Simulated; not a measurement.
All-electron atom: the osmium ion Os2+ in [Xe] 4f14 5d5 6p1 (not the ground configuration).

All-electron calculation, Dirac Kohn-Sham, Wu-Cohen GGA, spin-unpolarised, spherical densities, point nucleus; open shells fill j = l - 1/2 first. Program: a radial shooting solver on a logarithmic mesh with Libxc functionals.

Energy parts (hartree):
part                       energy
total                 -17279.3628
kinetic                19620.6912
electron-nucleus      -43248.2076
Hartree                 6687.1593
exchange-correlation    -339.0057

Orbitals (lengths in bohr, moments of r in powers of bohr; r(max) is where P^2 peaks; r(90%) holds 90 % of the orbital's charge):
orbital  occ.  eigenvalue (hartree)   <1/r>      <r>  r(90%)   r(max)  small-component weight
1s1/2       2             -2711.546   90.51  0.01773  0.0323  0.01102                8.26e-02
2s1/2       2             -472.5299   22.11  0.07425   0.116  0.06359                1.88e-02
2p1/2       2             -452.4348   22.06  0.06130   0.102  0.04710                1.89e-02
2p3/2       4             -396.1512   18.31  0.06949   0.113  0.05415                1.69e-02
3s1/2       2             -110.5490   8.114   0.1934   0.284   0.1790                6.23e-03
3p1/2       2             -101.5646   8.027   0.1835   0.276   0.1674                6.17e-03
3p3/2       4             -89.29144   7.055   0.1986   0.297   0.1818                5.61e-03
3d3/2       4             -74.24524   6.951   0.1734   0.270   0.1421                5.50e-03
3d5/2       6             -71.58714   6.724   0.1781   0.276   0.1460                5.34e-03
4s1/2       2             -23.93842   3.419   0.4317   0.620   0.4052                2.08e-03
4p1/2       2             -20.16959   3.309   0.4357   0.634   0.4043                1.98e-03
4p3/2       4             -17.28480   2.970   0.4693   0.682   0.4344                1.77e-03
4d3/2       4             -11.10268   2.760   0.4825   0.722   0.4295                1.57e-03
4d5/2       6             -10.56852   2.680   0.4938   0.739   0.4389                1.51e-03
5s1/2       2              -4.13597   1.352    1.005    1.44   0.9139                4.90e-04
5p1/2       2              -2.97032   1.225    1.095    1.59   0.9732                4.12e-04
4f5/2       6              -2.74442   2.258   0.5522   0.901   0.4031                1.12e-03
4f7/2       8              -2.64125   2.226   0.5603   0.915   0.4079                1.10e-03
5p3/2       4              -2.51515   1.106    1.192    1.73    1.054                3.51e-04
5d3/2       4              -0.98349  0.8027    1.619    2.48    1.310                1.91e-04
5d5/2       1              -0.93858  0.7763    1.670    2.55    1.348                1.79e-04
6s1/2       0              -0.83439  0.5009    2.550    3.66    2.279                8.28e-05
6p1/2       1              -0.59361  0.4200    3.018    4.38    2.663                5.94e-05
6p3/2       0              -0.54009  0.3873    3.257    4.71    2.886                5.21e-05

The highest occupied level is 6p1/2 at -16.153 eV. The configuration is held as typed, so some empty levels lie below it. The density falls to 0.001 e/bohr^3 at r = 4.11 bohr.

Cost: the calculation behind this took 0.19 s (wall time) on one thread of Arm Neoverse V2. The host was shared with other jobs, which can slow a run.
